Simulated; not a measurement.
The structure below was handed to an optimiser as a first guess. GeF(OH)3, start shape: square pyramidal with the centre at the apex.

```xyz
8

Ge    -0.0929    -0.2333     0.8861
O      1.6877    -0.2333     0.0558
H      2.4308    -0.2333     0.6793
O     -0.0929     1.5473     0.0558
H     -0.0929     1.5473    -0.9142
O     -1.8735    -0.2333     0.0558
H     -1.8735    -0.2333    -0.9142
F     -0.0929    -1.9278     0.0959
```
Charge 0, spin multiplicity 1.

### Question
Does this structure survive relaxation with PBE0/def2-TZVP, restricted, and what comes out?

### Answer
After 36 energy evaluations the energy has fallen by 156.2 kcal/mol and the intended bonds are there, in a shape that is tetrahedral. The end point (C1): saddle of unresolved order (runs that reach this point disagree; here 46i cm⁻¹). The lowest imaginary mode moves mainly H3, H5.
A push along the imaginary mode changes the energy by only -0.01 kcal/mol: the bonds are those of the previous point, in a shape that is tetrahedral (now against before: another conformation, F–Ge–O–H torsions 29/63/87° against 22/76/109°). The end point (C1): minimum.

Final geometry:
Bonds (Å): Ge1–O2 1.741, Ge1–O4 1.745, Ge1–O6 1.744, Ge1–F8 1.729, O2–H3 0.961, O4–H5 0.961, O6–H7 0.961; angles (°): O2–Ge1–O4 108.2, O2–Ge1–O6 111.5, O2–Ge1–F8 109.4, O4–Ge1–O6 111.9, O4–Ge1–F8 109.6, O6–Ge1–F8 106.2, Ge1–O2–H3 112.6, Ge1–O4–H5 113.5, Ge1–O6–H7 112.5.

Bonds are judged by distance (1.2 times the sum of covalent radii, 1.32 for bridging hydrogen, 1.5 where pieces are held stiffly; atoms across a flat four-ring of two O, N, S or halogen bridges, and doubly bridged s-block atoms, are not joined).
